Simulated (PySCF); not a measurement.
## From a computed spectrum to the compound

A species of 7 atoms with charge 1 has these harmonic modes (PBE0, small Gaussian bases with core potentials, PySCF 2.14.0):

```json
{"cm⁻¹": "98", "km/mol": "0.0", "symmetry": "a2"}
{"cm⁻¹": "152", "km/mol": "7.1", "symmetry": "b1"}
{"cm⁻¹": "329", "km/mol": "20.0", "symmetry": "a1"}
{"cm⁻¹": "343", "km/mol": "1.6", "symmetry": "a1"}
{"cm⁻¹": "392", "km/mol": "14.0", "symmetry": "b2"}
{"cm⁻¹": "492", "km/mol": "53.5", "symmetry": "b1"}
{"cm⁻¹": "549", "km/mol": "6.5", "symmetry": "b2"}
{"cm⁻¹": "620", "km/mol": "6.3", "symmetry": "a1"}
{"cm⁻¹": "803", "km/mol": "87.1", "symmetry": "b2"}
{"cm⁻¹": "823", "km/mol": "0.0", "symmetry": "a2"}
{"cm⁻¹": "894", "km/mol": "168.5", "symmetry": "a1"}
{"cm⁻¹": "946", "km/mol": "57.2", "symmetry": "b2"}
{"cm⁻¹": "1169", "km/mol": "513.8", "symmetry": "a1"}
{"cm⁻¹": "1978", "km/mol": "113.1", "symmetry": "b2"}
{"cm⁻¹": "1989", "km/mol": "564.9", "symmetry": "a1"}
```

Which species is it, and in which structure?

[Yb(ox)]+ (singlet in the valence; each metal's 4f electrons, 13 of them, lie in its core potential, out of spins and levels):
```xyz
7

Yb    0.0000    0.0000   -0.8996
O     1.2462    0.0000    0.6014
O    -1.2462    0.0000    0.6014
C     0.7850    0.0000    1.8998
C    -0.7850    0.0000    1.8998
O     1.4552    0.0000    2.8649
O    -1.4552    0.0000    2.8649
```
Ideal gas at 298.15 K and 1 bar: S = 349.8 J/(mol K), Cp = 93.5 J/(mol K), H − H(0 K) = 18.6 kJ/mol (rigid rotor, harmonic modes, spin degeneracy alone, that of the 4f electrons in the core included). An lcecp potential fixes the number of 4f electrons, so in runs with it no electron can move into or out of that shell.
 This is one of several that fit.

Cost: the PySCF run behind this (7 atoms in its input) took 70 s (wall time) on 2 threads of Arm Neoverse V2. The host was shared with other jobs, which can slow a run.
